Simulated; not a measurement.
Reactions of `O[SiH](Cl)C1=CN1`.

Gas-phase electronic energies from the program, PBE0-D4/def2-TZVP geometries. CBS: MP2 limit from def2 TZ/QZ plus the TZ coupled-cluster correction, frozen cores. This one scheme is used for every species, atoms too. No spin–orbit coupling; open shells (•) take unrestricted orbitals. Spin–orbit coupling would lower the free atoms: a little for C, Cl, O, Si. Bonds to Ge are less sure, by a few kJ/mol each and by 10 to 20 or more in all where they break to atoms, as the def2 sets lack core-valence functions. Scalar relativity is left out up to krypton. One conformer a species, not always the lowest.

(1) Order these by ΔE at CCSD(T)/CBS, lowest first. (Best estimate.)
A. `O[SiH](Cl)C1=CN1` + H₂S → `O[SiH](S)Cl` + `C1=CN1`
B. `O[SiH](Cl)C1=CN1` + `[NH2][GeH2][OH]` → `[OH][GeH2][NH][SiH](O)Cl` + `C1=CN1`
C. `O[SiH](Cl)C1=CN1` → `OC1=CN1` + `[SiH]Cl`
D. `O[SiH](Cl)C1=CN1` + CH₃OH → `CO[SiH](O)Cl` + `C1=CN1`
E. `O[SiH](Cl)C1=CN1` → 2 C• + Cl• + 4 H• + N• + O• + Si•
F. `O[SiH](Cl)C1=CN1` + `O[SiH](O)S` → `O[SiH](O)S[SiH](O)Cl` + `C1=CN1`
G. `O[SiH](Cl)C1=CN1` → `C1=CN1` + `O[Si]Cl`

Largest T1 diagnostic: 0.014, for `O[Si]Cl`.

## Answers

(1) D (-80.2 kJ/mol), B (-60.8 kJ/mol), F (-39.0 kJ/mol), A (-25.4 kJ/mol), G (+173.0 kJ/mol), C (+398.7 kJ/mol), E (+3817.3 kJ/mol).

Wall times of runs on species here (3 to 12 atoms): PBE0-D4/def2-TZVP relaxation (13 runs), 0.6 s to 1.9 min each on 2 to 4 threads, plus one NVIDIA H100 GPU for 3 of the runs; PBE0-D4/def2-TZVP vibrational analysis (9 runs), 2.9 s to 1.8 min each on 2 threads. They ran on various AMD EPYC and Arm Neoverse processors (where recorded). Some hosts and some GPUs were shared, and the program was a development build.
